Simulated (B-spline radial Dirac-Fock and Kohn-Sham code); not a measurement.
**Photoemission from Bk³⁺ at 1620 eV, detector at θ = 54.7°, φ = 180°**

System: the Bk³⁺ ion in the configuration 1s2 2s2 2p6 3s2 3p6 3d10 4s2 4p6 4d10 4f14 5s2 5p6 5d10 5f8 6s2 6p6. The computed values come from a radial atomic solver: Dirac-Hartree-Slater photoionisation with a Latter tail; cross sections with all multipoles, angular parameters from the dipole term and its interference with E2. Thresholds are orbital energies of the model. For linearly polarised light dσ/dΩ = σ/(4π) [1 + β P₂(cos θ) + (δ + γ cos²θ) sin θ cos φ], with θ from the polarisation vector and φ the angle between the beam and the projection of the electron momentum on the plane normal to the polarisation. The dipole factor is 1 + βP₂ and the non-dipole term is the rest of the bracket. Open shells are filled statistically over j.

Input of the calculation (task.json; shells as n, l, electrons):

```json
{"items": [{
  "Z": 97,
  "q": 3,
  "cfg": [[1, 0, 2], [2, 0, 2], [2, 1, 6], [3, 0, 2], [3, 1, 6], [3, 2, 10], [4, 0, 2], [4, 1, 6], [4, 2, 10], [4, 3, 14], [5, 0, 2], [5, 1, 6], [5, 2, 10], [5, 3, 8], [6, 0, 2], [6, 1, 6]],
  "A": 247,
  "rrms": 5.8153,
  "do": "xps",
  "hv": [60, 68.9, 80, 82.8, 100, 102.0, 141.0, 150, 191.0, 239.0, 254.0, 312.0, 342.0, 470.0, 623.0, 888.0, 1130.0, 1253.6, 1450.0, 1620.0, 1980.0, 2420.0, 2620.0, 2800.0, 4390.0, 4600.0, 5350.0, 6000, 9251.7, 12000]
}]}
```

Launch: `python xray2_run.py task.json out`

```
subshell  threshold (eV)  σ (kb)      β      γ       δ  dipole factor  non-dipole term  dσ/dΩ (kb/sr)
   4p1/2          1580.4    17.7  -0.64  -0.73   0.337          0.999           -0.077           1.30
   4p3/2          1262.3     103   0.55   0.25   0.118          1.000           -0.166           6.82
   4d3/2           981.8     150   0.46   0.19   0.084          1.000           -0.121           10.5
   4d5/2           924.1     230   0.84   0.21   0.052          1.001           -0.100           16.5
   4f5/2           553.3     316   0.88   0.00   0.047          1.001           -0.037           24.2
   4f7/2           537.4     401   0.91   0.00   0.049          1.001           -0.041           30.6
      5s           426.7    9.51   1.48   0.74   0.002          1.001           -0.202          0.605
   5p1/2           355.1    8.36   1.26   0.72  -0.004          1.001           -0.193          0.538
   5p3/2           274.2    31.5   1.23   0.35   0.004          1.001           -0.098           2.27
   5d3/2           168.0    34.5   1.01   0.09   0.000          1.001           -0.024           2.69
   5d5/2           155.8    50.8   1.28   0.04   0.001          1.001           -0.012           3.99
   5f5/2           39.89    17.0   1.08   0.07   0.047          1.001           -0.056           1.27
   5f7/2           38.12    21.1   1.09   0.08   0.048          1.001           -0.060           1.58
      6s           88.35    2.23   1.53   0.67   0.001          1.001           -0.184          0.145
   6p1/2           66.39    1.71   1.37   0.65  -0.013          1.001           -0.166          0.114
   6p3/2           52.47    5.39   1.30   0.31  -0.003          1.001           -0.082          0.394
```
